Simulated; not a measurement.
Ga V, configuration [Ar] 3d9.

All-electron calculation, scalar-relativistic Kohn-Sham, r2SCAN, spin-polarised, spherical densities, finite nucleus; open shells are filled with parallel spins first; meta-GGA in the generalised Kohn-Sham scheme; Fermi nuclear charge, rms radius 3.9973 fm. Program: a radial shooting solver on a logarithmic mesh with Libxc functionals.

Energy parts (eV):
part                       energy
total                  -52784.177
kinetic                 53687.167
electron-nucleus      -125637.445
Hartree                 21184.950
exchange-correlation    -2018.848

Orbitals (lengths in bohr, moments of r in powers of bohr; r(90%) holds 90 % of the orbital's charge):
orbital  occ.  eigenvalue (eV)      <r>       <r^4>  r(90%)
1s down     1        -10319.41  0.04861  0.00002607  0.0869
1s up       1        -10319.40  0.04861  0.00002607  0.0869
2s up       1        -1333.998   0.2175    0.005423   0.337
2s down     1        -1332.989   0.2174    0.005411   0.336
2p up       3        -1166.986   0.1907    0.004014   0.311
2p down     3        -1166.231   0.1906    0.004002   0.311
3s up       1        -211.5844   0.6459      0.3693   0.964
3s down     1        -209.8677   0.6468      0.3718   0.966
3p up       3        -160.3360   0.6693      0.4721    1.03
3p down     3        -158.6225   0.6707      0.4771    1.03
3d up       5         -76.9977   0.7387       1.026    1.23
3d down     4         -75.2899   0.7443       1.069    1.24

The highest occupied level is 3d down at -75.290 eV. The density falls to 0.001 e/bohr^3 at r = 2.36 bohr. For comparison, the ionisation energy in NIST's Atomic Spectra Database is 86.0 eV (semi-empirical). In exact Kohn-Sham theory the highest level is minus the ionisation energy, but local and semilocal functionals leave it too shallow, through self-interaction and a potential that decays too fast; potentials with the right tail come closer. The electron density at the nucleus is 2.851e+04 e/bohr^3 (large components only).

Timing: the run behind this needed 0.13 s of wall time on one thread (processor not recorded).
